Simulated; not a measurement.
Consider the redistribution: `[OH][Ga]([OH])[Cl]` + `BB(C)Cl` → `[OH][Ga]([Cl])[Cl]` + `BB(C)O`.

Program: an electronic-structure code. Geometries: PBE0-D4/def2-TZVP. ΔE: electronic, gas phase. CCSD(T)/CBS adds triple-zeta CCSD(T) − MP2 to the extrapolated MP2 energy (def2 sets, frozen cores). DFT in def2-TZVPP. B3LYP here is the variant with VWN-RPA as its local correlation; programs differ in this. For Ga outer-core shells are correlated without core-valence functions, which leaves a few kJ/mol of doubt a bond. Scalar relativity is left out up to krypton. Each species was taken in one conformer, which may not be the lowest.

CCSD(T)/CBS gives -79.5 kJ/mol.

(1) Another level gave -85.1 kJ/mol. Which?
A. BHLYP-D4/def2-TZVPP
B. HF/def2-TZVPP
C. B3LYP/def2-TZVPP
D. r2SCAN-D4/def2-TZVPP

Largest T1 diagnostic among the species: 0.013.

Results:

(1) C. B3LYP -85.1, r2SCAN-D4 -80.6, BHLYP-D4 -89.5, HF/def2-TZVPP -94.5 kJ/mol.

At CCSD(T), def2-SVP lies −12.9 kJ/mol from the extrapolated value and def2-TZVPP −1.1 kJ/mol. From BLYP to BHLYP (50 % exact exchange), in def2-TZVPP and without D4, ΔE moves by −8.5 kJ/mol.

CCSD(T)/CBS has its own doubt, a few kJ/mol and more with outer-core shells, so smaller differences from it don't rank the levels.

Wall-clock times of runs on species here (5 to 10 atoms): PBE0-D4/def2-TZVPP single point (4 runs), 1.9 to 6 s each; PBE0-D4/def2-TZVP vibrational analysis (4 runs), 78 s to 2.8 min each. They ran on 2 threads of Arm Neoverse V1 (where recorded). Some hosts were shared, and the program was a development build.
